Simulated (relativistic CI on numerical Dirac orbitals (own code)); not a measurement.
**Line list: Electric-dipole lines, Ds⁸⁶⁺**

These numbers are calculated, not measured: Dirac-Coulomb-Breit CI, orbitals from a KLI potential per configuration, QED by a radiative potential, unscaled Slater integrals (own radial code, finite nucleus).

Configuration list (outside the closed core [Ne]): 3s2.3p6.3d6, 3s2.3p5.3d7, 3s2.3p4.3d8, 3s.3p6.3d7, 3p6.3d8, 3s.3p5.3d8, 3s2.3p6.3d5.4s, 3s2.3p6.3d5.4p, 3s2.3p4.3d7.4s, 3s2.3p6.3d5.4d, 3s2.3p5.3d6.4s, 3s2.3p6.3d5.4f, 3s2.3p6.3d4.4s2, 3s2.3p6.3d5.5s, 3s2.3p5.3d5.4s2, 3s.3p6.3d6.4s. Levels of other configurations are missing.

| λ vac (Å) | Lower | Upper | A (s⁻¹) | E lower (10³ cm⁻¹) | E upper (10³ cm⁻¹) |
| --- | --- | --- | --- | --- | --- |
| 3.9213 | 3s2.3p6.3d6 1I_6 [21] | 3s2.3p5.3d7 3G°_5 [175] | 1.32e+14 | 7316.9 | 32818.5 |
| 3.9215 | 3s2.3p6.3d6 3H_5 [19] | 3s2.3p5.3d7 3F°_4 [174] | 9.08e+13 | 7297.5 | 32797.7 |
| 3.9489 | 3s2.3p6.3d6 3D_3 [10] | 3s2.3p5.3d7 3D°_2 [154] | 9.17e+13 | 3789.1 | 29112.9 |
| 3.9500 | 3s2.3p6.3d6 3H_6 [6] | 3s2.3p5.3d7 3G°_5 [152] | 1.29e+14 | 3632.8 | 28949.4 |
| 3.9525 | 3s2.3p6.3d6 3G_5 [7] | 3s2.3p5.3d7 3G°_5 [152] | 5.87e+13 | 3648.8 | 28949.4 |
| 3.9578 | 3s2.3p6.3d6 5D_4 [4] | 3s2.3p5.3d7 3F°_4 [151] | 6.45e+13 | 3561.7 | 28828.3 |
| 3.9585 | 3s2.3p6.3d6 1G_4 [12] | 3s2.3p5.3d7 3F°_3 [156] | 1.23e+14 | 3984.0 | 29246.0 |
| 3.9596 | 3s2.3p6.3d6 5D_3 [5] | 3s2.3p5.3d7 3F°_4 [151] | 5.41e+13 | 3573.0 | 28828.3 |
| 3.9715 | 3s2.3p6.3d6 3G_5 [7] | 3s2.3p5.3d7 3F°_4 [151] | 5.17e+13 | 3648.8 | 28828.3 |
| 3.9869 | 3s2.3p6.3d6 1I_6 [21] | 3s2.3p5.3d7 3I°_6 [165] | 7.43e+13 | 7316.9 | 32399.0 |
| 4.1414 | 3s2.3p5.3d7 5G°_6 [29] | 3s.3p6.3d7 5F_5 [157] | 1.39e+14 | 8034.4 | 32180.6 |
| 11.326 | 3s2.3p6.3d6 3F_4 [1] | 3s2.3p5.3d7 3D°_3 [39] | 1.20e+13 | 0.0 | 8829.4 |
| 11.338 | 3s2.3p6.3d6 5D_4 [4] | 3s2.3p5.3d7 3G°_3 [66] | 6.85e+12 | 3561.7 | 12381.8 |
| 11.351 | 3s2.3p6.3d6 3H_6 [6] | 3s2.3p5.3d7 3G°_5 [69] | 1.07e+13 | 3632.8 | 12442.2 |
| 11.357 | 3s2.3p6.3d6 3G_5 [7] | 3s2.3p5.3d7 3F°_4 [70] | 1.05e+13 | 3648.8 | 12454.2 |
| 11.528 | 3s2.3p6.3d6 1I_6 [21] | 3s2.3p5.3d7 1H°_5 [95] | 9.94e+12 | 7316.9 | 15991.7 |
| 11.561 | 3s2.3p6.3d6 3F_4 [1] | 3s2.3p5.3d7 3F°_4 [37] | 9.78e+12 | 0.0 | 8649.6 |
| 11.760 | 3s2.3p6.3d6 5D_3 [5] | 3s2.3p5.3d7 3D°_3 [57] | 5.90e+12 | 3573.0 | 12076.6 |
| 11.804 | 3s2.3p6.3d6 3H_6 [6] | 3s2.3p5.3d7 3H°_6 [60] | 5.96e+12 | 3632.8 | 12104.5 |
| 11.819 | 3s2.3p6.3d6 5D_4 [4] | 3s2.3p5.3d7 3F°_4 [55] | 3.88e+12 | 3561.7 | 12022.5 |

Terms are leading LS components. Brackets give the number of a level in order of energy, since labels repeat. The list gives strong lines, with weight on those to low levels, without lines whose two gauges differ by over a factor of 2.5, among the lowest 200 of 2758 levels, so that lines to higher ones, which can be the strongest, are missing. Levels whose partners in the same complex of configurations lie outside the list can be far off, and so can their lines. Rates are taken at the computed energies, electric ones in the length gauge.

At this charge energies of transitions that change n are usually good to better than 1 %, and those within a shell (Δn = 0) to a few per cent.

LS names give the leading component of a level, which can be under half, so a name can repeat, a term be missing and a line seem to break the LS rules.

The calculation behind this needed 1.9 s of wall time on one thread (processor not recorded).
